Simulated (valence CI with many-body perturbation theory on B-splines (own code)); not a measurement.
## Level structure of Cm⁸²⁺

Calculated by valence CI with perturbative core correlation (CI+MBPT): four valence electrons over a frozen Dirac-Fock core [Ne], radial functions for each j: 11 s, 11 p, 10 d, 8 f, 5 g, 2 h, with the one-electron correlation potential Σ1 (screened to all orders), the two-electron term Σ2, the three-electron term Σ3, Breit, model QED; selected single and double excitations, second order for the rest, scaled by the run's own slope (own B-spline code, finite nucleus).

No measured spectrum was set against this ion. As an estimate, large intervals hold to a few tenths of a per cent, small ones and those within an open d or f shell to about a per cent. Among the levels kept, up to 600 cm⁻¹ of a level comes from second order outside the variational space, and about a tenth of that is noise between levels of different J, which matters for small intervals.

Levels 46 to 90 of 165, with energies above the lowest level, (3s^2 3p1/2^2) J=0. "Leading %" is the weight of the configuration and term that name the level; weights of strongly mixed levels are sums over their largest components and can fall short. In the jj column 3d3/2^4 stands for four electrons in 3d with j = 3/2.

| No. | Configuration | Term | J | E (eV) | Leading % | g | Second component | Leading jj |
| --- | --- | --- | --- | --- | --- | --- | --- | --- |
| 46 | 3s2 3d2 | 3F | 2 | 3281.4 | 37 | 0.871 | 16 % 3s 3p2 3d 3F | 3s^2 3d3/2^2 (53 %) |
| 47 | 3s2 3d2 | 3P | 0 | 3316.3 | 38 |  | 30 % 3s 3p2 3d 3P | 3s^2 3d3/2^2 (60 %) |
| 48 | 3s 3p2 3d | 5D | 4 | 3380.7 | 46 | 1.366 | 35 % 3s 3p2 3d 5F | 3s 3p1/2 3p3/2 3d5/2 (99 %) |
| 49 | 3s 3p2 3d | 3P | 2 | 3410.0 | 34 | 1.342 | 16 % 3s 3p2 3d 5P | 3s 3p1/2 3p3/2 3d5/2 (97 %) |
| 50 | 3s 3p2 3d | 3G | 5 | 3412.4 | 64 | 1.247 | 36 % 3s 3p2 3d 5F | 3s 3p1/2 3p3/2 3d5/2 (100 %) |
| 51 | 3s 3p 3d2 | 5G° | 2 | 3419.1 | 27 | 0.761 | 21 % 3s 3p 3d2 3F° | 3s 3p1/2 3d3/2^2 (63 %) |
| 52 | 3s 3p2 3d | 3F | 3 | 3422.5 | 38 | 1.305 | 33 % 3s 3p2 3d 5P | 3s 3p1/2 3p3/2 3d5/2 (98 %) |
| 53 | 3s 3p2 3d | 3D | 3 | 3437.3 | 60 | 1.264 | 13 % 3s 3p2 3d 3F | 3s 3p1/2 3p3/2 3d5/2 (96 %) |
| 54 | 3s 3p2 3d | 3P | 1 | 3440.6 | 33 | 1.158 | 28 % 3s 3p2 3d 3D | 3s 3p1/2 3p3/2 3d5/2 (99 %) |
| 55 | 3s 3p2 3d | 3F | 4 | 3443.3 | 42 | 1.161 | 32 % 3s 3p2 3d 1G | 3s 3p1/2 3p3/2 3d5/2 (96 %) |
| 56 | 3p3 3d | 3P° | 0 | 3444.8 | 46 |  | 16 % 3p3 3d 5D° | 3p1/2^2 3p3/2 3d3/2 (70 %) |
| 57 | 3s 3p2 3d | 1D | 2 | 3448.4 | 34 | 1.101 | 15 % 3s 3p2 3d 3P | 3s 3p1/2 3p3/2 3d5/2 (96 %) |
| 58 | 3p3 3d | 3F° | 3 | 3450.7 | 12 | 0.996 | 11 % 3s 3p 3d2 5G° | 3s 3p1/2 3d3/2^2 (54 %) |
| 59 | 3s 3p 3d2 | 5G° | 2 | 3451.2 | 26 | 0.784 | 12 % 3p3 3d 3D° | 3s 3p1/2 3d3/2^2 (52 %) |
| 60 | 3p3 3d | 3D° | 1 | 3455.6 | 29 | 1.022 | 23 % 3p3 3d 3P° | 3p1/2^2 3p3/2 3d3/2 (84 %) |
| 61 | 3s 3p2 3d | 3D | 3 | 3456.8 | 37 | 1.167 | 14 % 3s2 3d2 3F | 3s 3p1/2 3p3/2 3d5/2 (85 %) |
| 62 | 3s 3p2 3d | 3F | 4 | 3460.2 | 53 | 1.145 | 23 % 3s 3p2 3d 3G | 3s 3p1/2 3p3/2 3d5/2 (85 %) |
| 63 | 3s 3p2 3d | 3P | 1 | 3463.9 | 32 | 1.035 | 31 % 3s 3p2 3d 3D | 3s 3p1/2 3p3/2 3d5/2 (85 %) |
| 64 | 3p3 3d | 3F° | 3 | 3473.2 | 14 | 1.016 | 11 % 3p3 3d 3G° | 3p1/2^2 3p3/2 3d3/2 (52 %) |
| 65 | 3s 3p2 3d | 3D | 2 | 3481.1 | 15 | 1.166 | 14 % 3s 3p2 3d 1D | 3s 3p1/2 3p3/2 3d5/2 (72 %) |
| 66 | 3s 3p2 3d | 3S | 1 | 3481.8 | 24 | 1.214 | 24 % 3s 3p2 3d 1P | 3s 3p1/2 3p3/2 3d5/2 (91 %) |
| 67 | 3s 3p2 3d | 1F | 3 | 3482.1 | 32 | 1.109 | 20 % 3s 3p2 3d 3F | 3s 3p1/2 3p3/2 3d5/2 (82 %) |
| 68 | 3s 3p2 3d | 3P | 0 | 3485.2 | 52 |  | 41 % 3s 3p2 3d 1S | 3s 3p1/2 3p3/2 3d5/2 (95 %) |
| 69 | 3s 3p2 3d | 3D | 2 | 3497.1 | 33 | 1.158 | 27 % 3s 3p2 3d 3P | 3s 3p1/2 3p3/2 3d5/2 (98 %) |
| 70 | 3s 3p 3d2 | 3D° | 1 | 3513.1 | 36 | 0.696 | 25 % 3s 3p 3d2 5F° | 3s 3p1/2 3d3/2^2 (97 %) |
| 71 | 3s 3p 3d2 | 3P° | 0 | 3513.7 | 36 |  | 33 % 3s 3p 3d2 5D° | 3s 3p1/2 3d3/2^2 (71 %) |
| 72 | 3s 3p 3d2 | 3P° | 1 | 3523.8 | 25 | 1.166 | 20 % 3s 3p 3d2 3D° | 3s 3p1/2 3d3/2^2 (87 %) |
| 73 | 3s 3p 3d2 | 3D° | 2 | 3528.1 | 26 | 1.112 | 14 % 3s 3p 3d2 5F° | 3s 3p1/2 3d3/2^2 (84 %) |
| 74 | 3s2 3d2 | 3F | 3 | 3531.7 | 64 | 1.063 | 12 % 3s 3p2 3d 3F | 3s^2 3d3/2 3d5/2 (64 %) |
| 75 | 3s2 3d2 | 1G | 4 | 3542.5 | 62 | 1.049 | 19 % 3s2 3d2 3F | 3s^2 3d3/2 3d5/2 (81 %) |
| 76 | 3s2 3d2 | 3P | 2 | 3544.6 | 35 | 1.152 | 18 % 3s2 3d2 1D | 3s^2 3d3/2 3d5/2 (69 %) |
| 77 | 3s2 3d2 | 3P | 1 | 3550.7 | 76 | 1.459 | 9 % 3s 3p2 3d 3P | 3s^2 3d3/2 3d5/2 (76 %) |
| 78 | 3s 3p 3d2 | 5G° | 3 | 3712.6 | 29 | 1.095 | 20 % 3s 3p 3d2 5F° | 3s 3p1/2 3d3/2 3d5/2 (93 %) |
| 79 | 3p3 3d | 3F° | 4 | 3714.8 | 33 | 1.184 | 16 % 3p3 3d 5D° | 3p1/2^2 3p3/2 3d5/2 (67 %) |
| 80 | 3s 3p 3d2 | 5D° | 2 | 3717.5 | 16 | 1.217 | 14 % 3s 3p 3d2 3D° | 3s 3p1/2 3d3/2 3d5/2 (76 %) |
| 81 | 3s 3p 3d2 | 5D° | 1 | 3727.0 | 36 | 1.751 | 33 % 3s 3p 3d2 5P° | 3s 3p1/2 3d3/2 3d5/2 (97 %) |
| 82 | 3s 3p 3d2 | 5G° | 4 | 3729.9 | 34 | 1.122 | 20 % 3s 3p 3d2 3G° | 3s 3p1/2 3d3/2 3d5/2 (86 %) |
| 83 | 3p3 3d | 3P° | 2 | 3737.6 | 14 | 1.183 | 12 % 3p3 3d 1D° | 3p1/2^2 3p3/2 3d5/2 (61 %) |
| 84 | 3p3 3d | 3D° | 3 | 3751.5 | 20 | 1.198 | 10 % 3p3 3d 1F° | 3p1/2^2 3p3/2 3d5/2 (61 %) |
| 85 | 3p2 3d2 | 3F | 2 | 3751.9 | 41 | 0.759 | 21 % 3p2 3d2 5G | 3p1/2^2 3d3/2^2 (99 %) |
| 86 | 3s 3p 3d2 | 3G° | 3 | 3754.4 | 40 | 0.989 | 18 % 3s 3p 3d2 3F° | 3s 3p1/2 3d3/2 3d5/2 (97 %) |
| 87 | 3s 3p 3d2 | 3G° | 5 | 3755.5 | 33 | 1.095 | 31 % 3s 3p 3d2 3H° | 3s 3p1/2 3d3/2 3d5/2 (99 %) |
| 88 | 3s 3p 3d2 | 3H° | 4 | 3760.1 | 47 | 0.928 | 21 % 3s 3p 3d2 1G° | 3s 3p1/2 3d3/2 3d5/2 (95 %) |
| 89 | 3s 3p 3d2 | 1D° | 2 | 3764.6 | 24 | 1.020 | 13 % 3s 3p 3d2 3D° | 3s 3p1/2 3d3/2 3d5/2 (98 %) |
| 90 | 3p3 3d | 1P° | 1 | 3769.0 | 20 | 1.134 | 20 % 3p3 3d 3P° | 3p1/2^2 3p3/2 3d5/2 (72 %) |

Where two levels of one J and parity lie close, their mixing, g and order are uncertain.

The run behind this took 87 s of wall time on one thread of Intel Xeon Platinum 8559C (Emerald Rapids). The host was shared with other jobs, which can slow a run.
